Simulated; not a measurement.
`C#C[SiH2][AlH2]` + `NCS` → `C#CSCN` + `[AlH2][SiH3]`  (substitution at a C–Si bond)

Gas-phase electronic energies from the program, PBE0-D4/def2-TZVP geometries. CCSD(T)/CBS adds triple-zeta CCSD(T) − MP2 to the extrapolated MP2 energy (def2 sets, frozen cores). This one scheme is used for every species. DFT in def2-TZVPP. B3LYP here is the variant with VWN-RPA as its local correlation; programs differ in this. One conformer a species, not always the lowest.

`C#C[SiH2][AlH2]`:

Cartesian coordinates in Å:
```
C 2.046 -1.146 -0.694
C 1.325 -0.211 -0.439
Si 0.111 1.094 -0.014
Al -1.857 -0.241 0.605
H 2.699 -1.956 -0.925
H -0.068 1.966 -1.207
H 0.683 1.922 1.082
H -2.042 -0.739 2.101
H -2.897 -0.688 -0.508
```

`NCS`:

Cartesian coordinates in Å:
```
N 0.949 0.253 0.576
C -0.071 0.226 -0.446
S -0.620 -1.453 -0.844
H 1.282 1.199 0.718
H 0.587 -0.085 1.458
H 0.356 0.605 -1.377
H -0.969 0.820 -0.235
H -1.515 -1.566 0.151
```

`C#CSCN`:

Cartesian coordinates in Å:
```
C 1.368 1.869 0.810
C 0.937 1.291 -0.158
S 0.315 0.502 -1.495
C -0.261 -1.063 -0.655
N -1.210 -0.923 0.386
H 1.768 2.384 1.650
H -0.669 -1.644 -1.484
H 0.638 -1.556 -0.286
H -0.831 -0.391 1.160
H -2.056 -0.468 0.071
```

`[AlH2][SiH3]`:

Z-matrix (Å, degrees):
```
Si
Al 1 2.457
H 1 1.490 2 113.4
H 1 1.492 2 110.7 3 -121.0
H 1 1.492 2 110.6 3 120.9
H 2 1.589 1 121.5 3 0.3
H 2 1.589 1 119.5 3 -179.7
```

| level | ΔE (kJ/mol) | difference from CCSD(T)/CBS |
| --- | --- | --- |
| revPBE-D4 | 22.7 | -22.4 |
| r2SCAN0-D4 | 34.2 | -10.9 |
| CAM-B3LYP-D4 | 37.9 | -7.2 |
| PBE | 24.6 | -20.5 |
| BLYP | 30.5 | -14.6 |
| B3LYP | 35.5 | -9.6 |
| CCSD(T)/def2-SVP | 34.3 | -10.8 |
| MP2/def2-TZVPP | 39.9 | -5.2 |
| SCS-MP2/def2-TZVPP | 43.5 | -1.6 |
| SCS-MP2/def2-QZVPP | 45.3 | 0.2 |
| CCSD(T)/CBS | 45.1 | 0 |

Largest T1 diagnostic among the species: 0.013.

Leaving LDA and LC-ωPBE aside and taking each functional with its dispersion term where it has one, the values, not all of them listed here, spread over 19.4 kJ/mol, from revPBE-D4 to BHLYP-D4. LDA lies −8.2 kJ/mol from PBE without D4. From r2SCAN to r2SCAN0 (25 % exact exchange), in def2-TZVPP and without D4, ΔE moves by +5.2 kJ/mol.

CCSD(T)/CBS has its own doubt, a few kJ/mol and more with outer-core shells, so smaller differences from it don't rank the levels.

Wall times of runs on species here (7 to 10 atoms): revPBE-D4/def2-TZVPP single point (4 runs), 1.3 to 4.5 s each; PBE0-D4/def2-TZVPP single point (4 runs), 1.7 to 6.5 s each; CAM-B3LYP-D4/def2-TZVPP single point (4 runs), 1.9 to 7.5 s each; r2SCAN0-D4/def2-TZVPP single point (4 runs), 2.6 to 11 s each; MP2/def2-QZVPP single point (3 runs), 11 to 40 s each; PBE0-D4/def2-TZVP vibrational analysis (4 runs), 44 s to 4.1 min each. They ran on 2 to 4 threads of Arm Neoverse N1 or Arm Neoverse V2 (where recorded). Some hosts were shared, so the times are rough. The program was a development build.
